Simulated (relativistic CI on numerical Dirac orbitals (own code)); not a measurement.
# Fl XXXIII: q coefficients and field-shift factors

These numbers are calculated, not measured: Dirac-Coulomb-Breit CI, orbitals from a KLI potential per configuration, derivatives by finite differences, unscaled Slater integrals, QED left out (own radial code, finite nucleus).

Configurations in the expansion (outside the closed core [Xe] 4f14 5d10): 5f²6s², 5f⁴, 5f³6s, 5f²6s6p, 5f³6p, 6s²6p², 5f6s²6p, 5f6s6p². Levels of other configurations are missing.

With x = (α/α₀)² − 1 an excitation energy changes as ω = ω₀ + qx; K = 2q/ω₀ is the relative enhancement. Terms are leading LS components, so labels can repeat. The field-shift factor is F = δν/δ⟨r²⟩ for the transition from the lowest level.

Lowest level 5f⁴ ⁵I4.

| Level | ω₀ (cm⁻¹) | q (cm⁻¹) | K | F (GHz/fm²) |
| --- | --- | --- | --- | --- |
| 5f⁴ ³F2 | 24061.0 | -8422 | -0.7 | 12.4 |
| 5f⁴ ⁵I5 | 60940.8 | 66010 | 2.17 | 35.4 |
| 5f⁴ ³P0 | 74658.6 | -10710 | -0.287 | 82.7 |
| 5f⁴ ⁵I4 | 75791.5 | 58730 | 1.55 | 39.4 |
| 5f⁴ ⁵F1 | 79767.6 | 61600 | 1.54 | 34.3 |
| 5f⁴ ³K6 | 82576.5 | 69030 | 1.67 | 37.6 |
| 5f⁴ ³G3 | 87444.4 | 59920 | 1.37 | 43.3 |
| 5f⁴ ³L7 | 87959.4 | 65280 | 1.48 | 32.9 |
| 5f⁴ ⁵G2 | 88907.1 | 61290 | 1.38 | 35.5 |
| 5f⁴ ³M8 | 91431.6 | 62540 | 1.37 | 32.6 |
| 5f⁴ ⁵G3 | 91719.4 | 59710 | 1.3 | 46.4 |
| 5f⁴ ³P2 | 97801.0 | 64420 | 1.32 | 46.6 |
| 5f³6s ⁵I°4 | 106883.8 | -1.883e+06 | -35.2 | 14700 |
| 5f⁴ ³G5 | 107468.9 | 62490 | 1.16 | 50.2 |
| 5f⁴ ³F4 | 120403.0 | 60110 | 0.998 | 57.8 |
| 5f³6s ⁵I°5 | 120521.3 | -1.872e+06 | -31.1 | 14600 |
| 5f⁴ ⁵D1 | 130664.2 | 59480 | 0.91 | 83.1 |
| 5f⁴ ⁵I6 | 136654.1 | 121900 | 1.78 | 81.6 |
| 5f⁴ ⁵G4 | 138676.5 | 69430 | 1 | 98.3 |
| 5f³6s ⁵F°1 | 141815.3 | -1.883e+06 | -26.6 | 14700 |
| 5f⁴ ³H6 | 144889.5 | 63100 | 0.871 | 101 |
| 5f³6s ³D°2 | 147473.9 | -1.88e+06 | -25.5 | 14700 |
| 5f⁴ ⁵I7 | 148363.2 | 130200 | 1.76 | 83.6 |

At this charge transitions that keep the count of f electrons are usually good to a few per cent. Terms inside the open d or f shell come out 10 to 20 % too wide with unscaled integrals. Levels that differ in their count of f electrons can be misplaced by several ten thousand cm⁻¹, since the correlation energy of f electrons is missing or only estimated; rates across such gaps can be off by orders of magnitude.
